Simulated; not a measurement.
The numbers below are computed, except where a source is named.
Isoelectronic series with 72 electrons, all held in the configuration [Xe] 4f14 5d2 6s2, which need not be the ground one along the series. Code: a radial shooting solver on a logarithmic mesh with Libxc functionals. Model: Dirac Kohn-Sham, PBE, spin-unpolarised, spherical densities, point nucleus; open shells are shared between the two j in proportion to 2j + 1. Total energies (hartree) and mean radii <r> (bohr):

ion    E (hartree)   5d5/2   5d3/2
Hf     -15097.6847   2.572   2.437
Ir5+   -17851.2567   1.398   1.367
Pb10+  -20897.0679   1.088   1.065
Fr15+  -24251.5262  0.9088  0.8898
U20+   -27936.3474  0.7870  0.7697
Bk25+  -31979.7330  0.6968  0.6804
No30+  -36418.8933  0.6266  0.6107
Bh35+  -41304.4361  0.5700  0.5544
Cn40+  -46708.2716  0.5233  0.5078
Ts45+  -52739.1118  0.4839  0.4684

Time and hardware: 10 timed runs behind this needed 0.22 to 0.28 s of wall time each (median 0.23 s), on one thread (processor not recorded).
